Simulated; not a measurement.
All-electron atom: Yb4+ in [Xe] 4f12.

Method: scalar-relativistic Kohn-Sham, PBE, spin-polarised, spherical densities, finite nucleus; open shells are filled with parallel spins first (spin-orbit coupling, left out, can overturn this in heavy ions); Fermi nuclear charge, rms radius 5.3108 fm; computed with a radial shooting solver on a logarithmic mesh with Libxc functionals.

Energy parts (eV):
total: -382450.62
kinetic: 416692.68
electron-nucleus: -937740.30
Hartree: 146511.02
exchange-correlation: -7914.02

Orbitals (lengths in bohr, moments of r in powers of bohr):
1s down: occ. 1; eigenvalue (eV) -61282.22; <r^2> 0.0005300; <r^4> 7.557e-07; <1/r> 80.61
1s up: occ. 1; eigenvalue (eV) -61282.22; <r^2> 0.0005300; <r^4> 7.557e-07; <1/r> 80.61
2s up: occ. 1; eigenvalue (eV) -10430.08; <r^2> 0.008212; <r^4> 0.0001162; <1/r> 18.80
2s down: occ. 1; eigenvalue (eV) -10430.06; <r^2> 0.008212; <r^4> 0.0001162; <1/r> 18.80
2p up: occ. 3; eigenvalue (eV) -9200.372; <r^2> 0.006715; <r^4> 0.00008921; <1/r> 17.26
2p down: occ. 3; eigenvalue (eV) -9200.352; <r^2> 0.006715; <r^4> 0.00008920; <1/r> 17.26
3s up: occ. 1; eigenvalue (eV) -2396.296; <r^2> 0.05371; <r^4> 0.004346; <1/r> 6.943
3s down: occ. 1; eigenvalue (eV) -2395.303; <r^2> 0.05368; <r^4> 0.004342; <1/r> 6.946
3p up: occ. 3; eigenvalue (eV) -2025.480; <r^2> 0.05422; <r^4> 0.004615; <1/r> 6.464
3p down: occ. 3; eigenvalue (eV) -2024.486; <r^2> 0.05419; <r^4> 0.004610; <1/r> 6.466
3d up: occ. 5; eigenvalue (eV) -1573.440; <r^2> 0.04513; <r^4> 0.003601; <1/r> 6.121
3d down: occ. 5; eigenvalue (eV) -1572.684; <r^2> 0.04509; <r^4> 0.003594; <1/r> 6.123
4s up: occ. 1; eigenvalue (eV) -517.7921; <r^2> 0.2678; <r^4> 0.1042; <1/r> 2.941
4s down: occ. 1; eigenvalue (eV) -515.8061; <r^2> 0.2678; <r^4> 0.1042; <1/r> 2.940
4p up: occ. 3; eigenvalue (eV) -395.7405; <r^2> 0.3037; <r^4> 0.1378; <1/r> 2.686
4p down: occ. 3; eigenvalue (eV) -393.7969; <r^2> 0.3039; <r^4> 0.1380; <1/r> 2.685
4d up: occ. 5; eigenvalue (eV) -234.9375; <r^2> 0.3589; <r^4> 0.2091; <1/r> 2.381
4d down: occ. 5; eigenvalue (eV) -233.0361; <r^2> 0.3595; <r^4> 0.2101; <1/r> 2.379
5s up: occ. 1; eigenvalue (eV) -103.9216; <r^2> 1.510; <r^4> 3.328; <1/r> 1.146
5s down: occ. 1; eigenvalue (eV) -103.0741; <r^2> 1.521; <r^4> 3.380; <1/r> 1.140
5p up: occ. 3; eigenvalue (eV) -73.9016; <r^2> 2.021; <r^4> 6.132; <1/r> 0.9752
5p down: occ. 3; eigenvalue (eV) -73.2904; <r^2> 2.040; <r^4> 6.249; <1/r> 0.9696
4f up: occ. 7; eigenvalue (eV) -57.9815; <r^2> 0.6120; <r^4> 0.9145; <1/r> 1.849
4f down: occ. 5; eigenvalue (eV) -56.2369; <r^2> 0.6256; <r^4> 0.9689; <1/r> 1.839

The highest occupied level is 4f down at -56.237 eV. Spin moment in Bohr magnetons: 2. Summed over all electrons, <r^2> = 29.52 bohr^2, which gives a Langevin (diamagnetic) susceptibility term of -23.4 x 10^-6 cm^3/mol. The electron density at the nucleus is 1.085e+06 e/bohr^3 (large components only). The spin density at the nucleus is 0.519 e/bohr^3 (1s 0.007, 2s -0.588, 3s -8.143, 4s 2.528, 5s 6.715).

Run time: the calculation behind this took 0.27 s on one thread (processor not recorded).
